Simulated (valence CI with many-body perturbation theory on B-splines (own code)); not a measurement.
**Which ion has this spectrum?**

A relativistic CI+MBPT calculation for an atom or ion with 6 electrons gives these levels (× 10³ cm⁻¹):

| J | Parity | E | g |
| --- | --- | --- | --- |
| 0 | even | 0.00 |  |
| 1 | even | 51632 | 1.44 |
| 2 | even | 51743 | 1.09 |
| 2 | odd | 55793 | 1.43 |
| 1 | odd | 56914 | 1.10 |
| 2 | even | 103978 | 1.26 |
| 0 | even | 104798 |  |
| 2 | odd | 107180 | 1.52 |
| 3 | odd | 107531 | 1.25 |
| 0 | odd | 108518 |  |
| 1 | odd | 108788 | 1.28 |
| 2 | odd | 108798 | 1.01 |
| 1 | odd | 108861 | 1.23 |
| 2 | even | 113200 | 1.27 |

The energies are calculated, and their last digits are not significant.

**Question.** Which is it?
A. Cf92+
B. Rf98+
C. No96+
D. Md95+

**Answer.** D. Md95+, ground level (2s^2 2p1/2^2) J=0.

The run behind this needed 4.1 min of wall time on one thread of Intel Xeon Platinum 8259CL (Skylake/Cascade Lake). The host was shared, so the time is rough.
